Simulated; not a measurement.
The numbers below are computed, except where a source is named.
Bk18+, configuration [Xe] 4f14 5d10 6s1.

Code: a radial shooting solver on a logarithmic mesh with Libxc functionals. Model: scalar-relativistic Kohn-Sham, r2SCAN, spin-polarised, spherical densities, finite nucleus; open shells are filled with parallel spins first (spin-orbit coupling, left out, can overturn this in heavy ions); meta-GGA in the generalised Kohn-Sham scheme; Fermi nuclear charge, rms radius 5.82 fm (estimated from 0.836 A^(1/3) + 0.57 fm).

Energy parts (eV):
total: -869562.08
kinetic: 1046385.94
electron-nucleus: -2193160.17
Hartree: 290975.01
exchange-correlation: -13762.87

Orbitals (lengths in bohr, moments of r in powers of bohr; <r^-3> diverges for s and p1/2; r(90%) holds 90 % of the orbital's charge):
orbital  occ.  eigenvalue (eV)  r(90%)      <r^2>  <r^-3>      <r>
1s up       1        -132574.1  0.0235  0.0002247       -  0.01260
1s down     1        -132574.0  0.0235  0.0002247       -  0.01260
2s up       1        -25644.32  0.0828   0.003332       -  0.05283
2s down     1        -25644.25  0.0828   0.003332       -  0.05283
2p up       3        -20960.73  0.0819   0.003069   59720  0.05000
2p down     3        -20960.66  0.0819   0.003069   59720  0.05000
3s up       1        -6877.592   0.201    0.02133       -   0.1364
3s down     1        -6877.504   0.201    0.02133       -   0.1364
3p up       3        -5589.374   0.212    0.02338   14830   0.1419
3p down     3        -5589.284   0.212    0.02338   14830   0.1419
3d up       5        -4557.469   0.200    0.01959    1561   0.1295
3d down     5        -4557.377   0.200    0.01959    1561   0.1295
4s up       1        -2084.503   0.419    0.09706       -   0.2934
4s down     1        -2084.292   0.419    0.09705       -   0.2933
4p up       3        -1662.488   0.458     0.1146    4028   0.3178
4p down     3        -1662.260   0.458     0.1146    4028   0.3178
4d up       5        -1267.144   0.485     0.1241   391.9   0.3286
4d down     5        -1266.893   0.485     0.1241   392.0   0.3286
4f up       7        -861.3982   0.491     0.1187   89.74   0.3196
4f down     7        -861.1630   0.491     0.1186   89.77   0.3195
5s up       1        -745.7739   0.834     0.3932       -   0.5938
5s down     1        -745.3897   0.833     0.3929       -   0.5937
5p up       3        -608.0523   0.933     0.4889    1064   0.6613
5p down     3        -607.6247   0.930     0.4873    1065   0.6604
5d up       5        -467.5131    1.06     0.6142   93.75   0.7389
5d down     5        -466.7198    1.05     0.6094   94.39   0.7362
6s up       1        -355.6769    1.51      1.332       -    1.096
6s down     0        -351.7766    1.51      1.328       -    1.094
6p up       0        -303.9134    1.68      1.647   363.5    1.218
6p down     0        -300.2132    1.70      1.665   358.3    1.225
7s up       0        -206.6550    2.43      3.477       -    1.770

The highest occupied level is 6s up at -355.68 eV. The spin density at the nucleus is 4172 e/bohr^3 (1s 17, 2s 7, 3s 4, 4s 2, 5s 10, 6s 4132). The electron density at the nucleus is 1.054e+07 e/bohr^3 (large components only). Summed over all electrons, <r^2> = 15.35 bohr^2, which gives a Langevin (diamagnetic) susceptibility term of -12.2 x 10^-6 cm^3/mol. Spin moment in Bohr magnetons: 1.

The run behind this took 0.3 s (wall time) on one thread (processor not recorded).
